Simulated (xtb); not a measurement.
xtb input (GFN2-xTB):

```bash
xtb mol.xyz --gfn 2 --sp --chrg -1 --uhf 1
```
mol.xyz:
```
2

Be    -0.00000000    -0.00000000    -0.88442103
O      0.00000000     0.00000000     0.44221052
```

End of the output:

```
         :::::::::::::::::::::::::::::::::::::::::::::::::::::
         ::                     SUMMARY                     ::
         :::::::::::::::::::::::::::::::::::::::::::::::::::::
         :: total energy              -4.760329970700 Eh    ::
         :: gradient norm              0.112719567399 Eh/a0 ::
         :: HOMO-LUMO gap              5.236046073006 eV    ::
         ::.................................................::
         :: SCC energy                -4.794159886677 Eh    ::
         :: -> isotropic ES            0.332901124488 Eh    ::
         :: -> anisotropic ES         -0.005719286631 Eh    ::
         :: -> anisotropic XC         -0.003559508020 Eh    ::
         :: -> dispersion             -0.000441905296 Eh    ::
         :: repulsion energy           0.033829915977 Eh    ::
         :: add. restraining           0.000000000000 Eh    ::
         :: total charge              -1.000000000000 e     ::
         :::::::::::::::::::::::::::::::::::::::::::::::::::::

           -------------------------------------------------
          |                Property Printout                |
           -------------------------------------------------

    * Orbital Energies and Occupations

         #    Occupation            Energy/Eh            Energy/eV
      -------------------------------------------------------------
         1        2.0000           -0.1938138              -5.2739
         2        2.0000            0.0387106               1.0534
         3        2.0000            0.0526567               1.4329
         4        2.0000            0.0526567               1.4329
         5        1.0000            0.1895315               5.1574 (HOMO)
         6                          0.3819527              10.3935 (LUMO)
         7                          0.3819527              10.3935
         8                          0.8389995              22.8303
      -------------------------------------------------------------
                  HL-Gap            0.1924212 Eh            5.2360 eV
             Fermi-level            0.2034181 Eh            5.5353 eV

     #   Z          covCN         q      C6AA      α(0)
     1   4 Be       0.731     0.255    77.679    26.270
     2   8 O        0.731    -1.255    49.554     9.433

 Mol. C6AA /au·bohr⁶  :        216.455319
 Mol. C8AA /au·bohr⁸  :       7136.419717
 Mol. α(0) /au        :         35.703672

Wiberg/Mayer (AO) data.
largest (>0.10) Wiberg bond orders for each atom

 ---------------------------------------------------------------------------
Note: The following floating-point exceptions are signalling: IEEE_UNDERFLOW_FLAG IEEE_DENORMAL
normal termination of xtb
     #   Z sym  total        # sym  WBO       # sym  WBO       # sym  WBO
 ---------------------------------------------------------------------------
     1   4 Be   1.294 --     2 O    1.294
     2   8 O    1.294 --     1 Be   1.294
 ---------------------------------------------------------------------------

Topologies differ in total number of bonds
Writing topology from bond orders to xtbtopo.mol

molecular dipole:
                 x           y           z       tot (Debye)
 q only:        0.000       0.000      -1.475
   full:        0.000      -0.000      -0.749       1.903
molecular quadrupole (traceless):
                xx          xy          yy          xz          yz          zz
 q only:        0.082       0.000       0.082       0.000       0.000      -0.164
  q+dip:        1.175       0.000       1.175       0.000      -0.000      -2.349
   full:        1.621      -0.000       1.621      -0.000      -0.000      -3.243

           -------------------------------------------------
          | TOTAL ENERGY               -4.760329970700 Eh   |
          | GRADIENT NORM               0.112719567399 Eh/α |
          | HOMO-LUMO GAP               5.236046073006 eV   |
           -------------------------------------------------

------------------------------------------------------------------------
------------------------------------------------------------------------
 total:
 SCF:
```
